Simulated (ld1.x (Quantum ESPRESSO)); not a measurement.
## Plane-wave convergence, PAW potential for oxygen (O)

* Element: oxygen (O)
* Generator: ld1.x (Quantum ESPRESSO) 7.5
* Type: PAW
* Functional: LDA (PZ)
* Relativity: scalar-relativistic
* Frozen core: [He]
* Valence charge: 6
* Reference configuration: 2s2 2p4
* Partial waves: 2s (bound): rcut 0.95, rcutus 1.00 bohr; 2s channel at -0.6 Ry: rcut 0.95, rcutus 1.00 bohr; 2p (bound): rcut 1.85, rcutus 2.10 bohr; 2p channel at 0.6 Ry: rcut 1.85, rcutus 2.10 bohr
* Local potential: all-electron potential smoothed inside 1.55 bohr (lloc = -1)
* Core correction: Bessel-smoothed model core, default radius (core density twice the valence density)
* Augmentation charge: BESSEL, radius 0.70 bohr

The pseudo-atom Hamiltonian at the reference potential is diagonalised in spherical Bessel functions j_l(qr) that vanish at 20 bohr, with q² up to the cutoff. All-electron valence levels (Ry): 2s -1.7458, 2p -0.6761.

How do the lowest levels (Ry) of each channel move with the cutoff, and are there ghosts?

```csv
cutoff (Ry),s #1,s #2,p #1,d #1,f #1,f #2,Σ f·Δε (mRy)
8,-1.6455,-0.0041,-0.6382,0.0797,0.1208,0.2635,352.4
12,-1.7182,-0.0061,-0.6699,0.0797,0.1208,0.2635,79.8
15,-1.7324,-0.0065,-0.6750,0.0797,0.1208,0.2635,31.1
21,-1.7436,-0.0068,-0.6759,0.0797,0.1208,0.2635,5.1
25,-1.7446,-0.0068,-0.6760,0.0797,0.1208,0.2635,3.0
35,-1.7454,-0.0068,-0.6761,0.0797,0.1208,0.2635,1.1
40,-1.7455,-0.0068,-0.6761,0.0797,0.1208,0.2635,0.8
50,-1.7456,-0.0068,-0.6761,0.0797,0.1208,0.2635,0.5
400,-1.7459,-0.0068,-0.6761,0.0797,0.1208,0.2635,0.0
```

Result: no extra level below or beside the all-electron valence levels (s, p, d, f tested); 10 mRy is reached at 21 Ry and 1 mRy at 40 Ry.

Test run stopped at test 2 of 9 (negative rho).

The run behind this took 0.9 s of wall time on one thread (processor not recorded).
